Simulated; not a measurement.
Input (MP2/def2-TZVP):

Input:
```yaml
crystal:
  periodic: [false, false, false]
  atoms:
    - {symbol: Ge, position_ang: [-0.38631198, 0.31693789, -0.30276315]}
    - {symbol: O, position_ang: [-1.59573108, -0.84364772, -0.35082464]}
    - {symbol: Cl, position_ang: [1.47810778, -0.19957827, 0.73500107]}
basis:
  gaussian:
    orbitals: def2-TZVP
magnetization: {spin_polarized: true, initial_magnetization: 1}
correlation: {method: mp2, electrons: outside_noble_gas}
relax: {f_tol: 0.003, max_steps: 100}
```

End of the output:

```
these checks for a lower state are left out or cut short: starts, cluster_reference, orbital_swaps, neighbouring_geometries, increment
integrals: 0.10 GiB planned
795 factors; integrals over basis functions are off by at most 2.7e-4 eV
mean field: 0.46 GiB planned
mean field -71016.12511049 eV, -2609.7944613519 hartree, gradient 1.9e-6 eV, S^2 0.763709; 0 other end points of the search recorded, 0 dependent functions left out
20 core orbitals not correlated
reference -71016.12511049 eV, -2609.7944613519 hartree; 9, 8 occupied and 87, 88 virtual orbitals, 795 factors
densities: 0.40 GiB planned
second order -12.50363997 eV of doubles, -0.00000000 eV of singles
the calculation of the forces begins
relax step   8: F+E_penalty+E_count = -71028.62875046 eV  Δ(F+E_penalty+E_count) = -7.061e-6 eV  max|allowed force component| = 5.370e-4 eV/Å  Δτ_max = 0.0011 Å  (46 SCF iters, accepted)
these checks for a lower state are left out or cut short: cluster_reference
integrals: 0.10 GiB planned
795 factors; integrals over basis functions are off by at most 2.7e-4 eV
mean field: 0.46 GiB planned
mean field evaluation 192: about -71007.3433 eV, gradient 3.7e1 eV
mean field evaluation 224: about -71016.1222 eV, gradient 1.6e-1 eV
mean field evaluation 256: about -71014.1848 eV, gradient 4.6e0 eV
mean field -71016.12511049 eV, -2609.7944613519 hartree, gradient 1.9e-6 eV, S^2 0.763709; 9 other end points of the search recorded, 0 dependent functions left out
20 core orbitals not correlated
reference -71016.12511049 eV, -2609.7944613519 hartree; 9, 8 occupied and 87, 88 virtual orbitals, 795 factors
densities: 0.40 GiB planned
second order -12.50363997 eV of doubles, -0.00000000 eV of singles
the calculation of the forces begins
Total energy: -71028.62875046 eV, -2610.2539616456 hartree
Atom 0 at    -0.390500     0.521404    -0.390068 Å, force     0.000537    -0.000003     0.000238 eV/Å
Atom 1 at    -1.416227    -0.935710    -0.233217 Å, force    -0.000398    -0.000255    -0.000069 eV/Å
Atom 2 at     1.302791    -0.311983     0.704698 Å, force    -0.000139     0.000258    -0.000169 eV/Å
Dipole moment:    -0.052833     0.390758    -0.186612 e Å
Checks for a lower state left out: cluster_reference
```
